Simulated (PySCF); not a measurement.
Constitutional and geometric isomers with formula C3H8Si2. All species are isolated molecules in the gas phase. One relaxed conformer stands for each flexible species; it need not be the lowest. Strings in code marks are SMILES.

The vertical ionisation energy (Delta-SCF) from two functionals at the same geometries (B3LYP-D3(BJ)/def2-TZVP), both in PySCF: PBE-D3(BJ)/def2-TZVP and ωB97X-D3(BJ)/def2-TZVP. Delta-SCF ions had no search for a lower state. 

```csv
species,PBE-D3(BJ)/def2-TZVP (eV)
`CC1=C[Si@@H]1[SiH3]`,8.86
`C[SiH2]C=C=[SiH2]`,7.87
`C(C[SiH3])=C=[SiH2]`,8.03
```

### Question
What does ωB97X-D3(BJ)/def2-TZVP give for each?

### Answer

- `CC1=C[Si@@H]1[SiH3]`: 9.21
- `C[SiH2]C=C=[SiH2]`: 7.93
- `C(C[SiH3])=C=[SiH2]`: 8.04
Over these rows, drawn at random from the members with no instability flagged (it was tested for open shells, ions and some series alone), PBE minus ωB97X-D3(BJ): mean -0.14 eV, from -0.36 eV to -0.01 eV.
